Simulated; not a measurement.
Values are calculated unless marked as measured or tabulated.
Charge is removed step by step from the 6p down level of neutral curium, starting from [Hg] 5f7 6p(up 3, down 3) 6d1 7s2. Code: a radial shooting solver on a logarithmic mesh with Libxc functionals. Model: scalar-relativistic Kohn-Sham, PBE, spin-polarised, spherical densities, finite nucleus; open shells are filled with parallel spins first (spin-orbit coupling, left out, can overturn this in heavy ions); Fermi nuclear charge, rms radius 5.8153 fm.

\begin{tabular}{lrrr}
removed (e) & E - E(0) (eV) & eigenvalue (eV) & E minus straight line (eV) \\ \hline
0 & 0.000 & -23.903 & 0.000 \\
0.1 & 2.427 & -24.731 & -0.400 \\
0.2 & 4.939 & -25.582 & -0.717 \\
0.3 & 7.536 & -26.455 & -0.947 \\
0.4 & 10.222 & -27.346 & -1.089 \\
0.5 & 12.998 & -28.254 & -1.141 \\
0.6 & 15.865 & -29.178 & -1.101 \\
0.7 & 18.825 & -30.116 & -0.969 \\
0.8 & 21.880 & -31.067 & -0.742 \\
0.9 & 25.030 & -32.029 & -0.419 \\
1 & 28.277 & -33.004 & 0.000 \\
\end{tabular}

Removing the whole electron costs 28.277 eV by Delta-SCF, against 23.903 eV from minus the eigenvalue at the starting occupation. Slater's transition state (half an electron removed) gives 28.254 eV. Integrating minus the eigenvalue over the occupation (Janak's theorem) gives 28.320 eV. In this scalar-relativistic scheme the density is built from large components alone, so the theorem holds only approximately. The mean slope of the eigenvalue, de/dn, is 9.10 eV per electron.

Run times: 11 timed runs behind this took 0.37 to 0.39 s of wall time each (median 0.38 s), on one thread (processor not recorded).
